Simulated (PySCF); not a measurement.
## Lr⁸⁸⁺: ionisation energy

Lr⁸⁸⁺ [Ne] 3s2 3p3 [3p1/2^2 3p3/2^1, M_J = 3/2] → Lr⁸⁹⁺ [Ne] 3s2 3p2 [3p1/2^2, M_J = 0], as a difference of total energies. Computed with PySCF 2.14 in an uncontracted even-tempered set (17 s from 40 bohr⁻², ratio 2.4; 15 p from 52 bohr⁻², ratio 2.4; 4 d from 170 bohr⁻², ratio 2.6; 4 f from 260 bohr⁻², ratio 2.6), with the two-component X2C-1e Hamiltonian. Correlated levels: 1s2 frozen; the 50 highest virtual spinors dropped. "Screened" scales the spin-orbit matrix elements by Boettger's factors to mimic the two-electron term; Breit and QED terms are absent.

```
                    method  ionisation energy (eV)
           GHF (spin-free)                 13790.3
          GMP2 (spin-free)                 13791.2
 GHF (screened spin-orbit)                 13284.1
GMP2 (screened spin-orbit)                 13285.1
```

Breit and QED terms and the two-electron picture change are absent.

The spin-free rows relax to the high-spin LS determinant and lack the spin-orbit shift.

The labels give the starting determinants; with spin-orbit coupling the two ends relaxed to ⟨J²⟩ = 3.75, ⟨L²⟩ = 2.77, ⟨S²⟩ = 1.56 and ⟨J²⟩ = 0.00, ⟨L²⟩ = 1.41, ⟨S²⟩ = 1.41.

For comparison: 13300 ± 300 eV (theoretical estimate listed by NIST; NIST Atomic Spectra Database, ionization energies).
